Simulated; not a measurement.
Relaxation of C3H6O (intended: SMILES CCC=O; flat 2D drawing with 0.05 A of noise; pre-relaxed with PBE0-D3(BJ)/def2-TZVP). Method: frozen-core MP2/def2-TZVP, restricted as run.

Input:
```yaml
crystal:
  periodic: [false, false, false]
  atoms:
    - { symbol: C, position_ang: [1.124907, -0.065683, -0.273231] }
    - { symbol: C, position_ang: [-0.118243, 0.049823, 0.600407] }
    - { symbol: C, position_ang: [-1.370421, 0.066238, -0.223177] }
    - { symbol: O, position_ang: [-2.226568, 0.904667, -0.16412] }
    - { symbol: H, position_ang: [1.07419, -0.944639, -0.921134] }
    - { symbol: H, position_ang: [1.241166, 0.813986, -0.909628] }
    - { symbol: H, position_ang: [2.021805, -0.157558, 0.340643] }
    - { symbol: H, position_ang: [-0.099103, 0.943178, 1.22702] }
    - { symbol: H, position_ang: [-0.181874, -0.825143, 1.260061] }
    - { symbol: H, position_ang: [-1.465759, -0.784969, -0.936741] }
basis:
  gaussian: { orbitals: def2-TZVP }
correlation:
  method: mp2
scf:
  omitted_lower_state_checks: [cluster_reference, increment]
magnetization:
  spin_polarized: false
relax:
  f_tol: 0.004
  max_steps: 150
  escape_saddle: false
```

Output:

```
[...]
reference -5225.30975531 eV, -192.0265916655 hartree; 12, 12 occupied and 144, 144 virtual orbitals, 1208 factors
densities: 0.56 GiB planned
second order -19.67648916 eV of doubles, -0.00000000 eV of singles
the calculation of the forces begins
relax step   7: F+E_penalty+E_count = -5244.98624447 eV  Δ(F+E_penalty+E_count) = +3.893e-4 eV  max|allowed force component| = 7.308e-2 eV/Å  Δτ_max = 0.0276 Å  (41 SCF iters, rejected (line search))
these checks for a lower state are left out or cut short: starts, cluster_reference, orbital_swaps, neighbouring_geometries, increment
integrals: 0.17 GiB planned
1208 factors; integrals over basis functions are off by at most 3.0e-4 eV
mean field: 0.42 GiB planned
mean field -5225.30829501 eV, -192.0265380004 hartree, gradient 1.3e-6 eV, S^2 0.000000; 0 other end points of the search recorded, 0 dependent functions left out
4 core orbitals not correlated
reference -5225.30829501 eV, -192.0265380004 hartree; 12, 12 occupied and 144, 144 virtual orbitals, 1208 factors
densities: 0.56 GiB planned
second order -19.67857554 eV of doubles, -0.00000000 eV of singles
the calculation of the forces begins
relax step   8: F+E_penalty+E_count = -5244.98687055 eV  Δ(F+E_penalty+E_count) = -2.367e-4 eV  max|allowed force component| = 1.228e-2 eV/Å  Δτ_max = 0.0136 Å  (39 SCF iters, accepted)
these checks for a lower state are left out or cut short: starts, cluster_reference, orbital_swaps, neighbouring_geometries, increment
integrals: 0.17 GiB planned
1208 factors; integrals over basis functions are off by at most 3.0e-4 eV
mean field: 0.42 GiB planned
mean field -5225.30540373 eV, -192.0264317478 hartree, gradient 2.5e-6 eV, S^2 0.000000; 0 other end points of the search recorded, 0 dependent functions left out
4 core orbitals not correlated
reference -5225.30540373 eV, -192.0264317478 hartree; 12, 12 occupied and 144, 144 virtual orbitals, 1208 factors
densities: 0.56 GiB planned
second order -19.68163994 eV of doubles, -0.00000000 eV of singles
the calculation of the forces begins
relax step   9: F+E_penalty+E_count = -5244.98704367 eV  Δ(F+E_penalty+E_count) = -1.731e-4 eV  max|allowed force component| = 5.469e-2 eV/Å  Δτ_max = 0.0344 Å  (41 SCF iters, accepted)
these checks for a lower state are left out or cut short: starts, cluster_reference, orbital_swaps, neighbouring_geometries, increment
integrals: 0.17 GiB planned
1208 factors; integrals over basis functions are off by at most 3.0e-4 eV
mean field: 0.42 GiB planned
mean field -5225.30529974 eV, -192.0264279264 hartree, gradient 9.9e-6 eV, S^2 0.000000; 0 other end points of the search recorded, 0 dependent functions left out
4 core orbitals not correlated
reference -5225.30529974 eV, -192.0264279264 hartree; 12, 12 occupied and 144, 144 virtual orbitals, 1208 factors
densities: 0.56 GiB planned
second order -19.68165483 eV of doubles, -0.00000000 eV of singles
the calculation of the forces begins
relax step  10: F+E_penalty+E_count = -5244.98695457 eV  Δ(F+E_penalty+E_count) = +8.910e-5 eV  max|allowed force component| = 7.024e-2 eV/Å  Δτ_max = 0.0159 Å  (35 SCF iters, rejected (line search))
these checks for a lower state are left out or cut short: starts, cluster_reference, orbital_swaps, neighbouring_geometries, increment
integrals: 0.17 GiB planned
1208 factors; integrals over basis functions are off by at most 3.0e-4 eV
mean field: 0.42 GiB planned
mean field evaluation 96: about -5225.3077 eV, gradient 9.8e-6 eV
mean field -5225.30768138 eV, -192.0265154498 hartree, gradient 9.8e-6 eV, S^2 0.000000; 0 other end points of the search recorded, 0 dependent functions left out
4 core orbitals not correlated
reference -5225.30768138 eV, -192.0265154498 hartree; 12, 12 occupied and 144, 144 virtual orbitals, 1208 factors
densities: 0.56 GiB planned
second order -19.67945920 eV of doubles, -0.00000000 eV of singles
the calculation of the forces begins
relax step  11: F+E_penalty+E_count = -5244.98714058 eV  Δ(F+E_penalty+E_count) = -9.691e-5 eV  max|allowed force component| = 7.194e-3 eV/Å  Δτ_max = 0.0079 Å  (37 SCF iters, accepted)
these checks for a lower state are left out or cut short: starts, cluster_reference, orbital_swaps, neighbouring_geometries, increment
integrals: 0.17 GiB planned
1208 factors; integrals over basis functions are off by at most 3.0e-4 eV
mean field: 0.42 GiB planned
mean field -5225.30779784 eV, -192.0265197296 hartree, gradient 9.9e-6 eV, S^2 0.000000; 0 other end points of the search recorded, 0 dependent functions left out
4 core orbitals not correlated
reference -5225.30779784 eV, -192.0265197296 hartree; 12, 12 occupied and 144, 144 virtual orbitals, 1208 factors
densities: 0.56 GiB planned
second order -19.67935554 eV of doubles, -0.00000000 eV of singles
the calculation of the forces begins
relax step  12: F+E_penalty+E_count = -5244.98715338 eV  Δ(F+E_penalty+E_count) = -1.280e-5 eV  max|allowed force component| = 2.763e-3 eV/Å  Δτ_max = 0.0059 Å  (35 SCF iters, accepted)
these checks for a lower state are left out or cut short: starts, cluster_reference, orbital_swaps, neighbouring_geometries, increment
integrals: 0.17 GiB planned
1208 factors; integrals over basis functions are off by at most 3.0e-4 eV
mean field: 0.42 GiB planned
mean field -5225.30771784 eV, -192.0265167898 hartree, gradient 2.6e-6 eV, S^2 0.000000; 0 other end points of the search recorded, 0 dependent functions left out
4 core orbitals not correlated
reference -5225.30771784 eV, -192.0265167898 hartree; 12, 12 occupied and 144, 144 virtual orbitals, 1208 factors
densities: 0.55 GiB planned
second order -19.67943989 eV of doubles, -0.00000000 eV of singles
the calculation of the forces begins
relax step  13: F+E_penalty+E_count = -5244.98715773 eV  Δ(F+E_penalty+E_count) = -4.353e-6 eV  max|allowed force component| = 1.735e-3 eV/Å  Δτ_max = 0.0042 Å  (33 SCF iters, accepted)
these checks for a lower state are left out or cut short: cluster_reference, increment
integrals: 0.17 GiB planned
1208 factors; integrals over basis functions are off by at most 3.0e-4 eV
mean field: 0.42 GiB planned
mean field -5225.30771784 eV, -192.0265167898 hartree, gradient 2.6e-6 eV, S^2 0.000000; 1 other end points of the search recorded, 0 dependent functions left out
4 core orbitals not correlated
reference -5225.30771784 eV, -192.0265167898 hartree; 12, 12 occupied and 144, 144 virtual orbitals, 1208 factors
densities: 0.55 GiB planned
second order -19.67943989 eV of doubles, -0.00000000 eV of singles
the calculation of the forces begins
mean field evaluation 128: about -5225.3078 eV, gradient 1.7e-2 eV
Total energy: -5244.98715773 eV, -192.7497228665 hartree
Atom 0 at     1.119834    -0.054913    -0.274779 Å, force     0.000106    -0.000848     0.000299 eV/Å
Atom 1 at    -0.120009     0.029265     0.616705 Å, force     0.001030    -0.000159     0.001735 eV/Å
Atom 2 at    -1.362395     0.058252    -0.224444 Å, force     0.000595     0.000139     0.000787 eV/Å
Atom 3 at    -2.166362     0.966667    -0.247031 Å, force    -0.000412    -0.000200    -0.000381 eV/Å
Atom 4 at     1.075603    -0.926800    -0.930208 Å, force    -0.000522     0.001010    -0.000001 eV/Å
Atom 5 at     1.208778     0.834245    -0.900195 Å, force     0.000493     0.000052    -0.000479 eV/Å
Atom 6 at     2.024334    -0.137191     0.327507 Å, force     0.000030     0.000207     0.000234 eV/Å
Atom 7 at    -0.103062     0.916917     1.249690 Å, force    -0.000524    -0.000087    -0.001383 eV/Å
Atom 8 at    -0.170071    -0.856824     1.258300 Å, force    -0.000116    -0.000245    -0.000539 eV/Å
Atom 9 at    -1.506549    -0.829718    -0.875445 Å, force    -0.000679     0.000131    -0.000273 eV/Å
Dipole moment:     0.457187    -0.360244     0.069762 e Å
Checks for a lower state left out: cluster_reference, increment
```

Vibrations at the relaxed geometry, end of the output:

```
Atom 2 at    -1.362395     0.058252    -0.224444 Å, force     0.000597     0.000140     0.000787 eV/Å
Atom 3 at    -2.166362     0.966667    -0.247031 Å, force    -0.000413    -0.000200    -0.000381 eV/Å
Atom 4 at     1.075603    -0.926800    -0.930208 Å, force    -0.000522     0.001010    -0.000001 eV/Å
Atom 5 at     1.208778     0.834245    -0.900195 Å, force     0.000492     0.000048    -0.000476 eV/Å
Atom 6 at     2.024334    -0.137191     0.327507 Å, force     0.000030     0.000206     0.000234 eV/Å
Atom 7 at    -0.103063     0.916917     1.249690 Å, force    -0.000524    -0.000086    -0.001382 eV/Å
Atom 8 at    -0.170071    -0.856824     1.258300 Å, force    -0.000116    -0.000243    -0.000540 eV/Å
Atom 9 at    -1.506549    -0.829718    -0.875445 Å, force    -0.000680     0.000131    -0.000273 eV/Å
Dipole moment:     0.457187    -0.360244     0.069762 e Å
Vibrations: 75.39 225.88 331.23 511.36 781.79 887.92 926.39 1036.52 1138.08 1171.30 1284.12 1332.64 1418.06 1430.52 1485.13 1520.17 1523.41 1767.78 2923.09 3069.12 3072.93 3146.28 3164.96 3170.29 cm⁻¹, zero-point energy 2.318154 eV
Checks for a lower state left out: cluster_reference, increment
```

Outcome: the intended bonds are there; minimum. Another start of this set ends 0.98 kcal/mol lower at this level (same bonds; that end against this one: another conformation, C–C–C–O torsions 0° against 119°; Cs). Bonds are judged by distance (1.2 times the sum of covalent radii, 1.32 for bridging hydrogen, 1.5 where pieces are held stiffly; atoms across a flat four-ring of two O, N, S or halogen bridges, and doubly bridged s-block atoms, are not joined).
